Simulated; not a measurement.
Results of a calculation; reference values are marked as such.
Bk V, 93 electrons, occupied as [Rn] 5f7. Code: a radial shooting solver on a logarithmic mesh with Libxc functionals. Model: Dirac Kohn-Sham, PBE, spin-unpolarised, spherical densities, point nucleus; open shells fill j = l - 1/2 first.

Radial electron density D(r) = 4 pi r^2 rho(r):

r (bohr)  D(r) (e/bohr)
0.001444          48.32
0.001667          56.66
0.001925          66.00
0.002241          76.87
0.002589          88.01
0.00299           99.71
0.00348           112.3
0.004019          123.9
0.004642          134.7
0.005361          143.9
0.006241          151.0
0.007208          154.8
0.008324          155.3
0.009613          152.7
0.01119           147.3
0.01292           141.2
0.01493           136.4
0.01724           135.1
0.02007           139.5
0.02318           149.7
0.02677           164.0
0.03116           179.4
0.03599           188.8
0.04156           189.3
0.048             180.2
0.05588           165.5
0.06453           155.5
0.07452           156.7
0.08607           169.1
0.1002            184.0
0.1157            185.7
0.1336            168.8
0.1556            140.1
0.1797            121.2
0.2075            121.4
0.2396            133.3
0.279             137.3
0.3222            120.6
0.3721            90.61
0.4297            64.00
0.5003            50.21
0.5777            46.98
0.6672            44.25
0.7706            37.81
0.8971            29.03
1.036             22.02
1.196             17.00
1.393             12.79
1.609             9.021
1.858             5.566
2.146             2.902
2.498             1.186
2.885            0.4090
3.331            0.1104
3.847           0.02240
4.479          0.002916
5.173         0.0002902

D(r) has 4 maxima, at r = 0.00793, 0.0390, 0.109, 0.268 bohr, and minima at 0.0167, 0.0682, 0.192 bohr, inside which lie 2.10, 10.79, 30.14 electrons.

The calculation behind this took 0.11 s on one thread (processor not recorded).
